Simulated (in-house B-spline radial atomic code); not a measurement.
**Solving the quasi-particle equation for 7s up of Rf³⁺**

Configuration [Rn] 5f14 7s1, highest spin, start r2SCAN; correlation leaves out the 15 deepest shells, empty levels kept to 1333.33 hartree. Computed with a B-spline radial code for spherical atoms: all electrons, scalar-relativistic (spin-free one-electron X2C), finite nucleus, each spin shell either full or empty, empty states to l = 9 with an (l + 1/2)⁻⁴ tail; G0W0 by contour deformation at full frequency.

RPA overbinds a lone outer s electron by self-correlation, and G0W0 tends to as well.

At the mean-field level ε = -28.365 eV the matrix elements are Σx = -13.226 eV, v_xc = -10.923 eV and Σc(ε) = -1.726 eV, and the slope of the correlation self-energy is dΣc/dω = -0.1663. The quasi-particle energy solves E = ε + Σx − v_xc + Σc(E).

(1) What does the linearised equation give?

(2) How does that compare with the full solution and with static screening?

Results:

(1) Z = 1/(1 − dΣc/dω) = 1/1.1663 = 0.8574. The first-order shift is Σx − v_xc + Σc(ε) = -13.226 − (-10.923) + (-1.726) = -4.029 eV, so E ≈ ε + Z × shift = -28.365 + 0.8574 × (-4.029) = -31.819 eV.

(2) Solving the equation at full frequency dependence gives E = -32.043 eV, where Σc = -1.375 eV and the weight is 0.943; the linearised value is off by 224 meV. Leaving Z out would give -32.394 eV. Static COHSEX puts -3.400 eV in place of Σc and gives -34.068 eV, 2.03 eV deeper.

Timing: the run behind this took 1.1 s (wall time) on one thread of Intel Xeon 6975P-C (Granite Rapids). The host was shared with other jobs.
